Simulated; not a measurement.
All-electron atom: the gold ion Au3+ in [Xe] 4f14 5d8.

Method: scalar-relativistic Kohn-Sham, BLYP, spin-polarised, spherical densities, point nucleus; open shells are filled with parallel spins first (spin-orbit coupling, left out, can overturn this in heavy ions); computed with a radial shooting solver on a logarithmic mesh with Libxc functionals.

Energy parts (hartree):
| part | energy |
|---|---|
| total | -19010.5450 |
| kinetic | 21277.5398 |
| electron-nucleus | -47208.2309 |
| Hartree | 7282.2658 |
| exchange-correlation | -362.1196 |

Orbitals (lengths in bohr, moments of r in powers of bohr):
orbital  occ.  eigenvalue (hartree)      <r^2>   <1/r>
1s up       1             -2970.561  0.0003929   95.83
1s down     1             -2970.561  0.0003929   95.83
2s up       1             -525.2299   0.005992   22.46
2s down     1             -525.2240   0.005991   22.46
2p up       3             -454.1869   0.005046   19.97
2p down     3             -454.1820   0.005046   19.97
3s up       1             -124.9856    0.03865   8.326
3s down     1             -124.9834    0.03865   8.326
3p up       3             -104.3858    0.03974   7.593
3p down     3             -104.3833    0.03974   7.593
3d up       5             -82.40053    0.03292   7.146
3d down     5             -82.39622    0.03292   7.146
4s up       1             -28.17152     0.1869   3.568
4s down     1             -28.16560     0.1869   3.568
4p up       3             -21.41800     0.2136   3.221
4p down     3             -21.41247     0.2136   3.221
4d up       5             -13.31751     0.2428   2.886
4d down     5             -13.31112     0.2427   2.887
4f up       7              -4.32470     0.3014   2.462
4f down     7              -4.31572     0.3002   2.464
5s up       1              -5.33106     0.9574   1.464
5s down     1              -5.29228     0.9535   1.469
5p up       3              -3.53234      1.274   1.248
5p down     3              -3.48522      1.270   1.251
5d up       5              -1.51135      2.383  0.9057
5d down     3              -1.46073      2.416  0.9028
6s up       0              -1.24211      5.786  0.5605
6s down     0              -1.21352      5.926  0.5523
6p up       0              -0.88610      8.644  0.4532
6p down     0              -0.86879      8.882  0.4453

The highest occupied level is 5d down at -39.748 eV. Spin moment in Bohr magnetons: 2. Summed over all electrons, <r^2> = 37.69 bohr^2, which gives a Langevin (diamagnetic) susceptibility term of -29.9 x 10^-6 cm^3/mol. For comparison, the ionisation energy in NIST's Atomic Spectra Database is 45 eV (theoretical). In exact Kohn-Sham theory the highest level is minus the ionisation energy, but local and semilocal functionals leave it too shallow, through self-interaction and a potential that decays too fast; potentials with the right tail come closer. The density falls to 0.001 e/bohr^3 at r = 3.30 bohr.

Time and hardware: the run behind this needed 0.66 s (wall time) on one thread (processor not recorded).
